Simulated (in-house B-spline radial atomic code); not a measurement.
Ionisation energies along the 88-electron series, configuration [Rn] 5f2, as differences of self-consistent energies. Dirac energy differences include first-order Breit, QED and recoil terms. NIST's values go from ground level to ground level; the uncertainty of those that are theory runs from under 0.1 % in few-electron ions to several per cent in heavy many-electron ones. Computed with a B-spline radial code for spherical atoms: Dirac-Hartree-Fock, average of the configuration, finite nuclei.

| ion | configuration after | ionisation energy (eV) | IE/(q+1)² (eV) | Breit and QED recoil part (eV) | tabulated value (eV) | computed minus tabulated (eV) |
| --- | --- | --- | --- | --- | --- | --- |
| Pa3+ | [Rn] 5f1 | 28.19 | 1.7618 | 0.12557 | 30.9 | -2.71 |
| U4+ | [Rn] 5f1 | 44.62 | 1.785 | 0.14785 | 46 | -1.38 |
| Np5+ | [Rn] 5f1 | 62.84 | 1.7454 | 0.16571 | 65 | -2.16 |

Where a p, d or f electron is removed, the computed value is a mean over both j, so part of the spin-orbit splitting enters the gap to the tabulated one, beside averaging over terms, missing correlation and the tabulated value's own uncertainty.

Cost: 6 timed runs behind this took 1.2 to 2.2 s of wall time each (median 1.8 s), on one thread (processor not recorded).
